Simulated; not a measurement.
`ClBCl` + `C[SeH]` → `C[Se]BCl` + HCl at 700 K and 1 bar (ligand exchange at a B–Cl bond).

Computed with an electronic-structure code on PBE0-D4/def2-TZVP structures; ΔE is electronic, products minus reactants. CCSD(T)/CBS adds triple-zeta CCSD(T) − MP2 to the extrapolated MP2 energy (def2 sets, frozen cores). This one scheme is used for every species. For Se outer-core shells are correlated without core-valence functions, which leaves a few kJ/mol of doubt a bond. Scalar relativity is left out up to krypton. Each species was taken in one conformer, which may not be the lowest.

```tsv
species	CCSD(T)/CBS energy (Eh)	H − E (kJ/mol)	S (J/(mol·K))
`ClBCl`	-945.02167	75.0	318.4
`C[SeH]`	-2441.15625	157.6	325.3
`C[Se]BCl`	-2925.79549	198.3	427.7
HCl	-460.38127	38.4	211.8
```

H − E and S are ideal-gas, rigid-rotor, harmonic terms from PBE0-D4/def2-TZVP, for one conformer and one mirror image of each species. 1 Eh = 2625.50 kJ/mol, R = 8.31446 J/(mol·K).

By hand: ΔE, ΔH, ΔS and ΔG.

ΔE = (-2925.79549) + (-460.38127) − (-945.02167) − (-2441.15625) = 0.00116 Eh = 3.0 kJ/mol. Δ(H − E) = 198.3 + 38.4 − 75.0 − 157.6 = 4.1, so ΔH = 7.1 kJ/mol. ΔS = 427.7 + 211.8 − 318.4 − 325.3 = -4.2 J/(mol·K). ΔG = 7.1 − 700 × (-4.2)/1000 = 10.0 kJ/mol.

By hand: the equilibrium constant, and the temperature at which ΔG would vanish if ΔH and ΔS stayed fixed.

log₁₀ K = −ΔG/(RT ln 10) = -0.7. ΔH and −TΔS have one sign here, so there is no such temperature.

TΔS isn't small against ΔH here. A doubt of 5 kJ/mol in ΔE shifts log₁₀ K by 0.4 here. Other conformers and mirror images would add mixing entropy, several J/(mol·K) or more a flexible species. These are equilibria of isolated gas molecules and say nothing of rates. Largest T1 diagnostic: 0.012 (customary marks: 0.02 for closed shells, 0.045 for open ones).

ΔS is within the doubt of such terms, so its sign, and with it that verdict, could turn.

Wall times of runs on species here (2 to 8 atoms): PBE0-D4/def2-TZVP relaxation (4 runs), 0.65 to 76 s each; PBE0-D4/def2-TZVP vibrational analysis (4 runs), 1.5 to 91 s each. They ran on 2 to 4 threads of AMD EPYC 7R13 or Arm Neoverse V1 (where recorded). Some hosts were shared with other jobs. The program was a development build.
